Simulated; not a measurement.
Geometry (Å), basis def2-SVPD:
```xyz
3

Ba    -0.04698    -0.86987    -0.32434
Cl     1.03326     1.71937    -0.37304
Cl    -0.87850     1.14607     1.44145
```

Output of a run of the program:

```
WARN dft: RAYON_NUM_THREADS=1 ignored (pool sized by the plan → 1); use --threads N
Functional definition: HF
integrals: 0.12 GiB planned
710 factors; integrals over basis functions are off by at most 4.1e-4 eV
mean field: 0.26 GiB planned
mean field evaluation 1: about -25676.9693 eV, gradient 2.0e1 eV
mean field evaluation 2: about -25676.9831 eV, gradient 2.0e1 eV
mean field evaluation 4: about -25679.6258 eV, gradient 1.2e0 eV
mean field evaluation 8: about -25679.6410 eV, gradient 7.9e-4 eV
mean field evaluation 16: about -25679.6151 eV, gradient 1.1e0 eV
mean field evaluation 32: about -25679.4695 eV, gradient 2.2e0 eV
mean field evaluation 64: about -25676.7839 eV, gradient 2.8e-2 eV
mean field evaluation 96: about -25676.3609 eV, gradient 9.0e0 eV
mean field evaluation 128: about -25676.7839 eV, gradient 2.6e-1 eV
mean field evaluation 160: about -25676.7840 eV, gradient 6.0e-4 eV
mean field -25679.64102999 eV, -943.7094015663 hartree, gradient 2.2e-6 eV, S^2 0.774774; 8 other end points of the search recorded, 0 dependent functions left out
determinant -25679.64102999 eV, -943.7094015663 hartree, with singles and doubles -25688.41739642 eV, -944.0319270838 hartree
determinant -25677.97079354 eV, -943.6480215088 hartree, with singles and doubles -25686.88851404 eV, -943.9757416926 hartree
determinant -25677.15132949 eV, -943.6179067605 hartree, with singles and doubles -25686.16542649 eV, -943.9491687151 hartree
determinant -25676.80182575 eV, -943.6050627349 hartree, with singles and doubles -25685.84526935 eV, -943.9374031575 hartree
determinant -25676.78395914 eV, -943.6044061490 hartree, with singles and doubles -25685.87044160 eV, -943.9383282204 hartree
determinant -25679.64102999 eV, -943.7094015663 hartree, with singles and doubles -25688.42902924 eV, -944.0323545820 hartree
14 core orbitals not correlated, not the lowest: weight in the atoms' cores, before any rotation towards them, 0.739 or more for the frozen orbitals, at most 0.258 for the correlated occupied ones
reference -25679.64102999 eV, -943.7094015663 hartree; 8, 7 occupied and 65, 66 virtual orbitals, 710 factors
densities: 0.54 GiB planned
second order -8.08183541 eV of doubles, -0.00000000 eV of singles
coupled cluster: 0.39 GiB planned
cycle   1  -8.78805219 eV  change   -5.3e-5 eV  update   3.4e-4
cycle   2  -8.78803358 eV  change    1.9e-5 eV  update   1.9e-4
cycle   3  -8.78801341 eV  change    2.0e-5 eV  update   1.2e-4
cycle   4  -8.78802647 eV  change   -1.3e-5 eV  update   4.9e-5
cycle   5  -8.78806701 eV  change   -4.1e-5 eV  update   3.5e-5
cycle   6  -8.78807167 eV  change   -4.7e-6 eV  update   2.0e-5
cycle   7  -8.78805497 eV  change    1.7e-5 eV  update   6.9e-6
cycle   8  -8.78804887 eV  change    6.1e-6 eV  update   2.0e-6
cycle   9  -8.78804979 eV  change   -9.2e-7 eV  update   6.7e-7
cycle  10  -8.78805014 eV  change   -3.5e-7 eV  update   2.3e-7
perturbative correction -0.24448824 eV, -0.0089847770 hartree
the calculation of the forces begins
Total energy: -25688.67356837 eV, -944.0413412293 hartree
Atom 0 at    -0.046978    -0.869867    -0.324338 Å, force    -0.063888    -1.182989    -0.441089 eV/Å
Atom 1 at     1.033256     1.719374    -0.373040 Å, force     0.188523     0.638450     0.071932 eV/Å
Atom 2 at    -0.878505     1.146072     1.441448 Å, force    -0.124635     0.544539     0.369156 eV/Å
Dipole moment:    -0.105411    -1.951848    -0.727765 e Å
```

Write an input that produces this run.

This is not unique; one that fits is 
Input:
```yaml
crystal:
  periodic: [false, false, false]
  atoms:
    - {symbol: Ba, position_ang: [-0.04697795, -0.86986741, -0.32433827]}
    - {symbol: Cl, position_ang: [1.03325575, 1.71937404, -0.37303954]}
    - {symbol: Cl, position_ang: [-0.87850484, 1.14607157, 1.44144796]}
basis:
  gaussian:
    orbitals: def2-SVPD
total_charge: 1
magnetization: {spin_polarized: true, initial_magnetization: 1}
correlation: {method: ccsd_t, electrons: outside_noble_gas}
output: {forces: true}
```
